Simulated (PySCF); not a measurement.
Molecule: `c1(C)c(C#C)nn(C)n1`, C6H7N3.

Cartesian coordinates in Å; atom numbers follow the order of the lines, from 1:
```xyz
16

C    -1.707    2.858   -0.867
C    -0.999    1.929   -0.591
C    -0.218    0.811   -0.255
N     1.115    0.785   -0.286
N     1.434   -0.423    0.099
C     2.789   -0.873    0.178
N     0.414   -1.205    0.383
C    -0.664   -0.463    0.174
C    -2.050   -0.945    0.379
H    -2.310    3.681   -1.112
H     2.861   -1.629    0.958
H     3.426   -0.021    0.410
H     3.104   -1.309   -0.773
H    -2.558   -0.326    1.119
H    -2.613   -0.886   -0.552
H    -2.029   -1.976    0.723
```

Frames of a GFN2-xTB Langevin trajectory at 300 K; GIAO PBE0/pcSseg-1 shieldings in PySCF 2.14.0 with density-fitted response routines, gas phase, non-relativistic; equivalent atoms averaged within each frame.

Referencing at the same level of theory: TMS for $^{13}$C (σref 186.93), $^{1}$H (σref 31.72); $^{15}$N (σref 267.73) vs NH3. The references are static minima.

How do the shifts (ppm) fluctuate along the trajectory?

Answers


```csv
time (fs),C8,C3,C1,C2,C6,C9,N4,N7,N5,H11/H12/H13
optimised geometry,155.3,133.9,92.9,79.1,41.4,13.1,380.3,361.2,263.8,4.17
250,162.6,136.1,100.7,78.6,41.8,12.1,406.8,371.8,271.0,4.73
425,162.7,132.9,99.9,79.9,44.4,18.1,383.1,374.5,277.7,4.12
625,154.8,138.4,100.5,81.0,39.5,17.0,406.0,366.6,270.5,4.29
800,161.0,132.7,95.5,84.9,48.0,9.8,327.5,347.2,241.3,4.34
1000,178.4,137.3,97.7,83.1,44.0,13.7,361.8,370.9,259.4,4.18
mean of frames,163.9,135.5,98.9,81.5,43.5,14.1,377.1,366.2,264.0,4.33
standard deviation,8.7,2.6,2.2,2.5,3.2,3.4,33.4,11.0,14.3,0.24
```

5 frames give an uncertainty of the mean of about the standard deviation over 2.2 at best, since frames this close in time may not be independent; classical motion lacks zero-point vibration, and the reference would need the same averaging.

Timing: 6 timed runs behind this (PBE0/pcSseg-1 NMR shielding; inputs of 16 atoms) took 19 to 84 s of wall time each (median 19 s), on one thread of Arm Neoverse V2 (where recorded). Some hosts were shared with other jobs, which can slow a run.
